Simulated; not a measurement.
Species: nickel atom, Ni, net charge 0, triplet state.

Wanted: electron affinity (to the doublet state of charge -1; a negative value means that the extra electron is unbound and the number depends on the basis; each state is the SCF solution reached for its spin; for the doublet the Hartree-Fock reference is unstable and T1 is 0.044), in eV. Valence correlation only, unless marked. Open shells are spin-unrestricted. No spin-orbit coupling. The frozen core is the preceding noble-gas configuration, with the filled d and f shells of earlier blocks. Non-relativistic. Anions need diffuse functions: def2-D sets add few. 

| level | program | electron affinity (eV) |
|---|---|---|
| SVWN5/def2-TZVPD | unnamed code | 1.17 |
| PBE/def2-TZVPD | unnamed code | 0.94 |
| r2SCAN/def2-TZVPD | unnamed code | ? |
| B3LYP/def2-TZVPD | unnamed code | ? |
| PBE0/def2-TZVPD | unnamed code | 0.69 |
| BHLYP/def2-TZVPD | unnamed code | 0.29 |
| CAM-B3LYP/def2-TZVPD | unnamed code | 0.78 |
| wB97M-V/def2-TZVPD | unnamed code | ? |
| wB97X-V/def2-TZVPD | unnamed code | ? |
| wB97X/def2-TZVPD | unnamed code | 0.95 |
| B2PLYP/def2-TZVPD | unnamed code | ? |
| SCS-MP2/def2-SVPD | unnamed code | -0.86 |
| CCSD/def2-SVPD | unnamed code | -0.89 |
| CCSD/def2-TZVPPD | unnamed code | 0.45 |
| CCSD/def2-QZVPPD | unnamed code | 0.83 |

Fill in the missing entries.


- r2SCAN/def2-TZVPD, electron affinity (eV): 0.81
- B3LYP/def2-TZVPD, electron affinity (eV): 0.91
- wB97M-V/def2-TZVPD, electron affinity (eV): 0.75
- wB97X-V/def2-TZVPD, electron affinity (eV): 0.63
- B2PLYP/def2-TZVPD, electron affinity (eV): 1.07

The program is a code for electronic structure.
